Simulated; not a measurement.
Species: Rf4+. Configuration: [Rn] 5f13 7p1 (not the ground configuration). All-electron calculation, Dirac Kohn-Sham, revPBE, spin-unpolarised, spherical densities, finite nucleus; open shells fill j = l - 1/2 first; Fermi nuclear charge, rms radius 5.95 fm (estimated from 0.836 A^(1/3) + 0.57 fm). Program: a radial shooting solver on a logarithmic mesh with Libxc functionals.

Radial electron density D(r) = 4 pi r^2 rho(r):

r (bohr)   D(r) (e/bohr)
0.0006619          28.53
0.0009116          41.62
0.001245           58.77
0.001715           81.31
0.002343           107.5
0.003227           136.0
0.004408           160.4
0.00607            174.6
0.008293           172.5
0.01142            158.3
0.0156             150.5
0.02149            168.5
0.02935            200.2
0.0401             202.5
0.05523            173.3
0.07545            183.3
0.1039             206.4
0.1419             157.3
0.1955             144.2
0.267              150.4
0.3678             81.27
0.5024             58.81
0.6919             50.98
0.9452             29.96
1.302              14.68
1.778              4.785
2.429              1.160
3.346             0.3856
4.571            0.07008
6.294           0.002661

D(r) has 5 maxima, at r = 0.00679, 0.0350, 0.0990, 0.239, 0.536 bohr, and minima at 0.0151, 0.0613, 0.173, 0.491 bohr, inside which lie 2.16, 10.70, 30.40, 64.08 electrons.

Timing: the run behind this took 0.22 s of wall time on one thread (processor not recorded).
